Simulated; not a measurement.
Results of a calculation; reference values are marked as such.
Minus the highest occupied eigenvalue as an estimate of the ionisation energy, Fm40+ to Fm59+. The LB94 potential has the -1/r tail that LDA and GGA lack but no energy functional. Level of theory: non-relativistic Kohn-Sham, LB94 model potential, spin-polarised, spherical densities, point nucleus; open shells are filled with parallel spins first (spin-orbit coupling, left out, can overturn this in heavy ions); relativity is left out, which matters for an element this heavy (a radial shooting solver on a logarithmic mesh with Libxc functionals).

| species | configuration | HOMO | -e(HOMO) (eV) | <r> (bohr) | IE, NIST (eV) | kind |
|---|---|---|---|---|---|---|
| Fm40+ | [Kr] 4d10 4f14 | 4f | 1936.3 | 0.289 | 1770 | theory |
| Fm41+ | [Kr] 4d10 4f13 | 4f down | 2010.9 | 0.287 | 1850 | theory |
| Fm42+ | [Kr] 4d10 4f12 | 4f down | 2086.6 | 0.284 | 1940 | theory |
| Fm43+ | [Kr] 4d10 4f11 | 4f down | 2163.2 | 0.282 | 2030 | theory |
| Fm44+ | [Kr] 4d10 4f10 | 4f down | 2240.7 | 0.279 | 2120 | theory |
| Fm45+ | [Kr] 4d10 4f9 | 4f down | 2319.2 | 0.277 | 2210 | theory |
| Fm46+ | [Kr] 4d10 4f8 | 4f down | 2398.6 | 0.275 | 2300 | theory |
| Fm47+ | [Kr] 4d10 4f7 | 4f up | 2493.7 | 0.272 | 2390 | theory |
| Fm48+ | [Kr] 4d10 4f6 | 4f up | 2575.7 | 0.270 | 2490 | theory |
| Fm49+ | [Kr] 4d10 4f5 | 4f up | 2658.6 | 0.268 | 2590 | theory |
| Fm50+ | [Kr] 4d10 4f4 | 4f up | 2742.5 | 0.266 | 2680 | theory |
| Fm51+ | [Kr] 4d10 4f3 | 4f up | 2827.2 | 0.264 | 2760 | theory |
| Fm52+ | [Kr] 4d10 4f2 | 4f up | 2912.9 | 0.262 | 2850 | theory |
| Fm53+ | [Kr] 4d10 4f1 | 4f up | 2999.4 | 0.260 | 2950 | theory |
| Fm54+ | [Kr] 4d10 | 4d | 3407.9 | 0.287 | 3403 | theory |
| Fm55+ | [Kr] 4d9 | 4d down | 3487.2 | 0.285 | 3480 | theory |
| Fm56+ | [Kr] 4d8 | 4d down | 3567.0 | 0.284 | 3561 | theory |
| Fm57+ | [Kr] 4d7 | 4d down | 3647.4 | 0.282 | 3647 | theory |
| Fm58+ | [Kr] 4d6 | 4d down | 3728.3 | 0.281 | 3730 | theory |
| Fm59+ | [Kr] 4d5 | 4d up | 3822.1 | 0.280 | 3810 | theory |

Reference values: NIST Atomic Spectra Database (exp. = measured, semi-emp. = semi-empirical, theory = theoretical value adopted there). Relativity is left out here, which matters for elements this heavy. Open shells are spherical and high-spin; term and fine-structure splittings are not resolved.

Run times: 20 timed runs behind this took 0.13 to 0.23 s of wall time each (median 0.16 s), on one thread (processor not recorded).
